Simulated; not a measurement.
Values are calculated unless marked as measured or tabulated.
Ds, 110 electrons, occupied as [Rn] 5f14 6d9 7s0.5 6f0.5 (fractional occupations, a model configuration). Level of theory: non-relativistic Kohn-Sham, exchange-only LDA, spin-polarised, spherical densities, point nucleus; open shells are filled with parallel spins first (spin-orbit coupling, left out, can overturn this in heavy ions); relativity is left out, which matters for an element this heavy (a radial shooting solver on a logarithmic mesh with Libxc functionals).

Unscreened Slater integrals over Kohn-Sham orbitals (eV). They are taken over the spin-up orbitals. Empty in this configuration: 7p.

| integral | value |
|---|---|
| F0(6f,6f) | 0.83435 |
| F2(6f,6f) | 0.51189 |
| F4(6f,6f) | 0.35750 |
| F6(6f,6f) | 0.27072 |
| F0(6f,7s) | 0.99121 |
| G3(6f,7s) | 0.00018882 |
| F0(6f,6d) | 0.99122 |
| F2(6f,6d) | 0.0070833 |
| F4(6f,6d) | 0.00017241 |
| G1(6f,6d) | 1.9840e-05 |
| G3(6f,6d) | 1.1004e-05 |
| G5(6f,6d) | 7.4438e-06 |
| F0(6f,6p) | 0.99123 |
| F2(6f,6p) | 0.0035044 |
| G2(6f,6p) | 1.6064e-06 |
| G4(6f,6p) | 1.0587e-06 |
| F0(6f,7p) | 0.99116 |
| F2(6f,7p) | 0.044717 |
| G2(6f,7p) | 0.0013790 |
| G4(6f,7p) | 0.00087294 |
| F0(7s,7s) | 6.9518 |
| F0(7s,6d) | 8.4066 |
| G2(7s,6d) | 1.5759 |
| F0(7s,6p) | 8.7353 |
| G1(7s,6p) | 0.45689 |
| F0(7s,7p) | 5.8896 |
| G1(7s,7p) | 3.6722 |
| F0(6d,6d) | 13.325 |
| F2(6d,6d) | 6.9521 |
| F4(6d,6d) | 4.6092 |
| F0(6d,6p) | 15.233 |
| F2(6d,6p) | 7.6303 |
| G1(6d,6p) | 9.1169 |
| G3(6d,6p) | 5.6853 |
| F0(6d,7p) | 6.5973 |
| F2(6d,7p) | 1.8150 |
| G1(6d,7p) | 0.77765 |
| G3(6d,7p) | 0.60357 |
| F0(6p,6p) | 18.362 |
| F2(6p,6p) | 10.059 |
| F0(6p,7p) | 6.7484 |
| F2(6p,7p) | 1.2109 |
| G0(6p,7p) | 0.16795 |
| G2(6p,7p) | 0.22961 |
| F0(7p,7p) | 5.2300 |
| F2(7p,7p) | 2.7764 |

Derived for the open shells (J is the average intra-shell exchange parameter used in DFT+U). 6d: Racah B = F2/49 - 5 F4/441 = 0.08962 eV, C = 35 F4/441 = 0.3658 eV, C/B = 4.08, F4/F2 = 0.663, J = (F2 + F4)/14 = 0.8258 eV. 6f: F4/F2 = 0.698, F6/F2 = 0.529, J = (286 F2 + 195 F4 + 250 F6)/6435 = 0.04410 eV.

The calculation behind this took 0.29 s of wall time on one thread (processor not recorded).
